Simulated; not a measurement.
Reactions of CH5NOSi, SMILES `OC=N[SiH3]`.

Computed with an electronic-structure code on PBE0-D4/def2-TZVP structures; ΔE is electronic, products minus reactants. CCSD(T)/CBS is the MP2 limit (def2-TZVPP, def2-QZVPP) plus CCSD(T) − MP2 in def2-TZVPP, frozen cores. This one scheme is used for every species, atoms too. Double bonds are as drawn, so ΔE can hold a change between cis and trans. No spin–orbit coupling; open shells (•) take unrestricted orbitals. Spin–orbit coupling would lower the free atoms: a little for C, O, Si. For Br outer-core shells are correlated without core-valence functions, so the limit isn't a true one: a few kJ/mol of doubt a bond, and 10 to 20 or more in all where bonds break to atoms. Scalar relativity is left out up to krypton. Each species was taken in one conformer, which may not be the lowest.

(1) Order these by ΔE at CCSD(T)/CBS, lowest first. (An estimate is asked.)
A. `O/C=N/[SiH3]` + `OBCO` → `OCBO[SiH3]` + `N=CO`
B. `O/C=N/[SiH3]` → `NC1O[SiH2]1`
C. `O/C=N/[SiH3]` + `[OH][Al]([SH])[SH]` → `[SiH3][O][Al]([SH])[SH]` + `N=CO`
D. `O/C=N/[SiH3]` → `C1N[SiH2]O1`
E. `O/C=N/[SiH3]` + `C[O][AlH][Br]` → `[SiH3][O][AlH][Br]` + `C/N=C/O`
F. `O/C=N/[SiH3]` → C• + 5 H• + N• + O• + Si•
G. `O/C=N/[SiH3]` + `[CH3][Al]([F])[SH]` → `[CH3][Al]([F])[S][SiH3]` + `N=CO`

Largest T1 diagnostic: 0.014, for `NC1O[SiH2]1`.

## Answers

(1) E (-0.98 eV), C (-0.66 eV), D (-0.46 eV), A (-0.29 eV), G (-0.15 eV), B (+0.77 eV), F (+33.76 eV).

Wall times of runs on species here (6 to 12 atoms): PBE0-D4/def2-TZVPP single point (13 runs), 0.85 to 4.3 s each on 2 to 4 threads; CCSD(T)/def2-QZVPP single point, 9.2 min on 2 threads. They ran on various Arm Neoverse and Intel Xeon processors (where recorded). Some hosts were shared, so the times are rough. The program was a development build.
